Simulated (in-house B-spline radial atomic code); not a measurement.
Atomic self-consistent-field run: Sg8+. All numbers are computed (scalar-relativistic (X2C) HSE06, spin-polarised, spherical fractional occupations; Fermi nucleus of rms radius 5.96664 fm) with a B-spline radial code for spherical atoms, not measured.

Command:
```bash
python run_scf.py task.json out
```
Settings (nuclear radius in fm, mass in u):
```
Z                106
configuration    [Rn] 5f12
hamiltonian      x2c
method           hse06
spin_polarised   True
nucleus          fermi
rms_radius       5.96664
atomic_mass      269.12849
speed_of_light   137.035999084
```

Output (hartree, bohr):
```
 radial grid: 67 intervals, B-splines of order 8, outer radius 22.069 bohr

 iter        energy (Eh)    residual
    1      -40471.671609    2.53e+00
    2      -40498.358089    1.03e+00
    3      -40514.647426    2.40e-01
    4      -40515.401546    7.47e-02
    5      -40515.467521    2.47e-02
    6      -40515.475514    5.39e-03
    7      -40515.476012    1.41e-03
    8      -40515.476068    9.30e-05
    9      -40515.476068    2.89e-06
   10      -40515.476068    1.35e-07

 total energy                    -40515.47607
 kinetic                           54721.7287
 electron-nucleus                -108972.7072
 Hartree                           14371.1075
 exact exchange                     -154.4357
 exchange-correlation               -481.1693

 orbital      occ     eigenvalue          <r>       <r^2>       <1/r>       r_max
 1s up      1.000     -6069.7801    0.0098389 0.000144962      198.89    0.004932
 1s down    1.000     -6069.7802    0.0098389 0.000144962      198.89    0.004932
 2s up      1.000     -1207.5450    0.0443732  0.00241384     48.9883     0.03786
 2s down    1.000     -1207.5442    0.0443731  0.00241383     48.9884     0.03786
 2p up      3.000      -955.4803    0.0435376  0.00235077     30.2664     0.03318
 2p down    3.000      -955.4794    0.0435374  0.00235075     30.2665     0.03318
 3s up      1.000      -322.6016     0.117473   0.0159809     16.6816      0.1095
 3s down    1.000      -322.5815      0.11747   0.0159801     16.6823      0.1095
 3p up      3.000      -254.3443     0.124535   0.0181423     11.8363      0.1151
 3p down    3.000      -254.3215     0.124531   0.0181412     11.8368      0.1151
 3d up      5.000      -202.4605     0.115825   0.0156795     10.3412     0.09559
 3d down    5.000      -202.4391     0.115819   0.0156779     10.3417     0.09559
 4s up      1.000       -92.6884     0.252734   0.0723235     6.91701      0.2431
 4s down    1.000       -92.6764     0.252745   0.0723277     6.91613      0.2431
 4p up      3.000       -70.3374     0.277123   0.0874094     5.29004      0.2652
 4p down    3.000       -70.3275     0.277117   0.0874012      5.2898      0.2652
 4d up      5.000       -50.7637     0.288372   0.0956597     4.62505      0.2696
 4d down    5.000       -50.7521     0.288338   0.0956292     4.62515      0.2696
 5s up      1.000       -25.9564     0.507178    0.287773     3.08918      0.4893
 5s down    1.000       -25.8972     0.506769    0.287323     3.09308      0.4891
 5p up      3.000       -18.5833     0.575016    0.371134     2.44467      0.5488
 5p down    3.000       -18.5078      0.57457    0.370593     2.44736      0.5485
 4f up      7.000       -32.5932     0.276209    0.088188     4.24972      0.2285
 4f down    7.000       -32.5699     0.276228   0.0881906     4.24914      0.2285
 5d up      5.000       -11.6597        0.658    0.490434     2.03958      0.6103
 5d down    5.000       -11.5660     0.657774    0.490206      2.0408      0.6098
 6s up      1.000        -7.4941       1.0476     1.21998     1.34649       0.987
 6s down    1.000        -7.4443      1.05042     1.22644     1.34087      0.9884
 6p up      3.000        -5.4355      1.24822     1.73253      1.0573       1.163
 6p down    3.000        -5.4023      1.25264     1.74444     1.05192       1.166
 5f up      7.000        -5.4112     0.814527    0.771002     1.58959      0.6943
 5f down    5.000        -5.2781      0.81896    0.780499     1.58256       0.695
```


Caution: exact exchange at fractional occupations of open shells leaves self-interaction of up to several eV.

One-electron X2C: radii and densities carry no picture-change correction, so inner-shell <1/r> comes out high (for 1s by about 2 % at Z = 33, 5 % at 54, 10 % at 75, 30 % at 118) and <r> low.

Timing: the calculation behind this took 1 s (wall time) on one thread (processor not recorded).
